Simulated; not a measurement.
One geometry of Cu(NH3)2(NCS)2 (C2H6CuN4S2), several levels of theory.

```yaml
crystal:
  periodic: [false, false, false]
  atoms:
    - {symbol: Cu, position_ang: [0.135414, 0.151087, -0.006872]}
    - {symbol: N, position_ang: [2.171496, 0.189171, 0.548664]}
    - {symbol: H, position_ang: [2.403457, 0.440292, 1.512214]}
    - {symbol: H, position_ang: [2.823329, 0.695350, -0.054402]}
    - {symbol: H, position_ang: [2.374047, -0.808063, 0.433955]}
    - {symbol: N, position_ang: [-0.065790, 2.150437, -0.656320]}
    - {symbol: H, position_ang: [-1.076768, 2.246734, -0.526344]}
    - {symbol: H, position_ang: [0.140919, 2.368725, -1.633234]}
    - {symbol: H, position_ang: [0.375367, 2.877783, -0.089935]}
    - {symbol: N, position_ang: [-1.670126, 0.190940, 0.648134]}
    - {symbol: C, position_ang: [-2.557277, -0.603021, 0.806980]}
    - {symbol: S, position_ang: [-3.763812, -1.626522, 1.043944]}
    - {symbol: N, position_ang: [0.337325, -1.670524, -0.584237]}
    - {symbol: C, position_ang: [-0.364236, -2.642587, -0.658471]}
    - {symbol: S, position_ang: [-1.263354, -3.959820, -0.784078]}
basis:
  gaussian: {orbitals: def2-SVP, initial_orbitals: start.molden}
magnetization: {spin_polarized: true, initial_magnetization: 1}
correlation: {method: mp2, frozen_orbitals: {C: 1, Cu: 9, H: 0, "N": 1, S: 5}}
scf: {omitted_lower_state_checks: [starts]}
output: {orbitals: {seedname: orbitals}}
```

The file start.molden holds the orbitals of an earlier run on this structure, at another level or in another basis.

```sh
$ dft run in.yaml --threads 4 --pin off --events-out ev --progress --plain --max-ram 6963MiB
```

Output, abridged:

```
Functional definition: HF
  name "HF"
  cite "Fock, Z. Phys. 61, 126 (1930) doi:10.1007/BF01340294"
  parent pbe
  exchange = exact_x
  correlation = 0
these checks for a lower state are left out or cut short: starts
1844 factors; integrals over basis functions are off by at most 1.1e-3 eV
mean field evaluation 1: about -74294.3242 eV, gradient 2.2e1 eV
mean field evaluation 2: about -74297.5385 eV, gradient 4.5e0 eV
mean field evaluation 4: about -74298.2473 eV, gradient 1.1e0 eV
mean field evaluation 8: about -74298.2550 eV, gradient 4.7e-4 eV
mean field -74298.25500819 eV, -2730.4105103849 hartree, gradient 5.1e-6 eV, S^2 0.755261; 0 other end points of the search recorded, 0 dependent functions left out
25 core orbitals not correlated: weight in the atoms' cores, before any rotation towards them, 1.000 or more for the frozen orbitals, at most 0.000 for the correlated occupied ones
reference -74298.25500819 eV, -2730.4105103849 hartree; 29, 28 occupied and 127, 128 virtual orbitals, 1844 factors
second order -38.95020797 eV of doubles, -0.00000000 eV of singles
Total energy: -74337.20521616 eV, -2731.8419041265 hartree
Checks for a lower state left out: starts
```

It took 11 s on 4 threads of Arm Neoverse V2 on a shared host, peak host memory 0.85 GiB.

As the first input, with `gaussian: {orbitals: 6-31G}`, `hamiltonian: {xc: {name: B3LYP}, dispersion: d4}` and without the key `correlation` (abridged; 6.5 s):

```
Functional definition: B3LYP
mean field evaluation 16: about -74435.0453 eV, gradient 1.4e-2 eV
mean field -74435.04532551 eV, -2735.4374618266 hartree, gradient 4.4e-5 eV, S^2 0.755954
Total energy: -74435.81964448 eV, -2735.4659175239 hartree
Checks for a lower state left out: starts
```

First input, but with `gaussian: {orbitals: 6-31G}`, `hamiltonian: {xc: hf}` and without the key `correlation` (abridged; 4.4 s):

```
Functional definition: HF
mean field evaluation 16: about -74304.7103 eV, gradient 5.5e-2 eV
mean field -74304.71038096 eV, -2730.6477409586 hartree, gradient 2.5e-5 eV, S^2 0.753798
Total energy: -74304.71038096 eV, -2730.6477409586 hartree
Checks for a lower state left out: starts
```

Geometry: r2SCAN-D4/def2-SVP.

The 6-31G sets use Cartesian d functions. B3LYP takes the VWN-RPA correlation. Correlated methods freeze 25 core orbitals. No other spin state of charge 0 was run.
